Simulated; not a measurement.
Start from `O[Si](O)(O)[O][AlH][F]` and change one atom or group to get `C=CO[Si](O)(O)O`.

PBE0-D4/def2-TZVP geometries, multiplicity 1. Each molecule was computed in one conformer, which needn't be the lowest.

```
                                          property  `O[Si](O)(O)[O][AlH][F]`
                 LUMO energy (PBE/def2-TZVPP) / eV                     -1.37
               LUMO energy (B3LYP/def2-TZVPP) / eV                     -0.86
             LUMO energy (ωB97M-V/def2-TZVPP) / eV                      0.94
                LUMO energy (PBE0/def2-TZVPP) / eV                     -0.60
               HOMO–LUMO gap (PBE/def2-TZVPP) / eV                      5.82
size of the dipole moment (ωB97M-V/def2-TZVPP) / D                      1.51
```

Q: Give the same properties after the change, and the shifts. (Best estimate.)

A: the program gave:
```json
{"property": "LUMO energy (PBE/def2-TZVPP) / eV", "`C=CO[Si](O)(O)O`": "-0.42", "shift": "0.95"}
{"property": "LUMO energy (B3LYP/def2-TZVPP) / eV", "`C=CO[Si](O)(O)O`": "0.11", "shift": "0.97"}
{"property": "LUMO energy (ωB97M-V/def2-TZVPP) / eV", "`C=CO[Si](O)(O)O`": "1.95", "shift": "1.01"}
{"property": "LUMO energy (PBE0/def2-TZVPP) / eV", "`C=CO[Si](O)(O)O`": "0.50", "shift": "1.10"}
{"property": "HOMO–LUMO gap (PBE/def2-TZVPP) / eV", "`C=CO[Si](O)(O)O`": "5.28", "shift": "-0.54"}
{"property": "size of the dipole moment (ωB97M-V/def2-TZVPP) / D", "`C=CO[Si](O)(O)O`": "0.89", "shift": "-0.62"}
```

With PBE0 the HOMO rises by 2.04 eV and the LUMO rises by 1.10 eV, so the gap narrows by about 0.94 eV. PBE moves the HOMO by 1.49 eV and ωB97M-V by 2.23 eV. Dipoles are sizes alone; their direction can turn.

B3LYP here is the variant with VWN-RPA as its local correlation; programs differ in this.

Positive LUMOs are unbound, so they and the gaps depend on the basis.

Wall times of runs on species here (11 to 13 atoms): PBE0-D4/def2-TZVPP single point (2 runs), 2.5 to 2.9 s each; wB97M-V/def2-TZVPP single point (2 runs), 3.5 to 10 s each; B97M-V/def2-TZVPP single point, 7.5 s; PBE0-D4/def2-TZVP relaxation (2 runs), 31 to 70 s each; PBE0-D4/def2-TZVP vibrational analysis, 97 s. They ran on one NVIDIA H100 GPU, with 2 threads of AMD EPYC 7R13. The hosts and some GPUs were shared, so the times are rough. The program was a development build.
